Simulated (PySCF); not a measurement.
C5H9O, charge +1, singlet, at a GFN2-xTB geometry.

PySCF was given this input:
```python
from pyscf import gto, scf, mp

mol = gto.Mole()
mol.atom = '''
    O     1.983314   -0.639902   -0.027281
    C     0.782455   -0.234074   -0.004646
    C     0.316890    1.129092    0.268542
    C    -1.167308    1.118337   -0.124280
    C    -1.589159   -0.331791    0.126470
    C    -0.342044   -1.136867   -0.256872
    H     2.689350    0.019434    0.123154
    H     0.410191    1.292084    1.352216
    H     0.913370    1.909363   -0.209952
    H    -1.754809    1.827614    0.451615
    H    -1.271794    1.369787   -1.179698
    H    -1.820520   -0.485856    1.180411
    H    -2.461332   -0.615740   -0.455143
    H    -0.343136   -1.359106   -1.333357
    H    -0.232840   -2.106548    0.233721
'''
mol.basis = 'pc-1'
mol.charge = 1
mol.spin = 0
mol.verbose = 3
mol.build()

mf = scf.RHF(mol)
mf.kernel()

pt = mp.MP2(mf, frozen=6)
pt.kernel()
print('E(MP2) = %.10f' % pt.e_tot)
mf.analyze()
```

Task: What does this run give for the MP2 correlation energy, total energy, number of basis functions, SCF-reference HOMO-LUMO gap, SCF-reference HOMO energy, nuclear repulsion energy?

Result: 
The MP2 correlation energy is -0.8563 Eh, the total energy comes out as -269.974324 Ha and the number of basis functions comes out as 129. The SCF-reference HOMO-LUMO gap is 14.36 eV and the SCF-reference HOMO energy is -17.81 eV. The nuclear repulsion energy is 247.5861 Eh.
